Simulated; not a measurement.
Reactions of C₂H₆BF₂N (`CB(F)C(N)F`).

Calculated with an electronic-structure code (gas phase, PBE0-D4/def2-TZVP geometries, no zero-point term in ΔE). CCSD(T)/CBS is the MP2 limit (def2-TZVPP, def2-QZVPP) plus CCSD(T) − MP2 in def2-TZVPP, frozen cores. This one scheme is used for every species. Functionals use def2-TZVPP. B3LYP here is the variant with VWN-RPA as its local correlation; programs differ in this. For Se outer-core shells are correlated without core-valence functions, which leaves a few kJ/mol of doubt a bond. Scalar relativity is left out up to krypton. Each species was taken in one conformer, which may not be the lowest.

```
                                      reaction  ωB97M-V (eV)  MP2/CBS(def2) (eV)  B3LYP-D4 (eV)  B2PLYP (eV)
`CB(F)C(N)F` + `C[SeH]` → `C[Se]B(C)F` + `NCF`         -0.81               -0.98          -0.85        -0.87
   `CB(F)C(N)F` + `BNC` → `BN(C)B(C)F` + `NCF`         -1.05               -1.14          -1.05        -1.07
                   `CB(F)C(N)F` → `BCC(N)(F)F`          2.20                2.27           2.28         2.27
     `CB(F)C(N)F` + `CCO` → `CCOB(C)F` + `NCF`         -1.70               -1.75          -1.73        -1.76
     `CB(F)C(N)F` + `OCS` → `NC(F)OCS` + `CBF`          0.11                0.13           0.12         0.09
```

Problem. Give the CCSD(T)/CBS values in the same order. (An estimate is asked.)

Solution. The calculation gave: -0.90, -1.09, 2.21, -1.72, 0.13 eV.

Largest T1 diagnostic: 0.012, for `BNC`.

Wall times of runs on species here (6 to 14 atoms): PBE0-D4/def2-TZVPP single point (12 runs), 0.85 to 6 s each on 2 to 4 threads, plus one NVIDIA H100 GPU for one of the runs; PBE0-D4/def2-TZVP vibrational analysis (8 runs), 28 s to 5.4 min each on 2 to 4 threads. They ran on various AMD EPYC, Arm Neoverse and Intel Xeon processors (where recorded). Some hosts and some GPUs were shared, and the program was a development build.
